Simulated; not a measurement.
The numbers below are computed, except where a source is named.
Removal energies from the francium ion Fr10+, [Xe] 4f14 5d(3/2: 4, 5/2: 5), by Delta-SCF beside the eigenvalue of the level emptied. Level of theory: Dirac Kohn-Sham, relativistic LDA (MacDonald-Vosko exchange, VWN5 correlation), spin-unpolarised, spherical densities, finite nucleus; Fermi nuclear charge, rms radius of each element as measured or else 0.836 A^(1/3) + 0.57 fm (a radial shooting solver on a logarithmic mesh with Libxc functionals). Sub-shells are occupied by j as written (lower j first in brackets).

| removed from | final configuration | Delta-SCF (eV) | -eigenvalue (eV) |
|---|---|---|---|
| 5d5/2 | [Xe] 4f14 5d(3/2: 4, 5/2: 4) | 201.74 | 190.76 |
| 5d3/2 | [Xe] 4f14 5d(3/2: 3, 5/2: 5) | 207.52 | 196.32 |
| 5p3/2 | [Kr] 4d10 4f14 5s2 5p(1/2: 2, 3/2: 3) 5d(3/2: 4, 5/2: 5) | 284.16 | 271.90 |
| 5p1/2 | [Kr] 4d10 4f14 5s2 5p(1/2: 1, 3/2: 4) 5d(3/2: 4, 5/2: 5) | 321.88 | 308.76 |

Timing: 5 timed runs behind this took 0.2 to 0.21 s of wall time each (median 0.21 s), on one thread (processor not recorded).
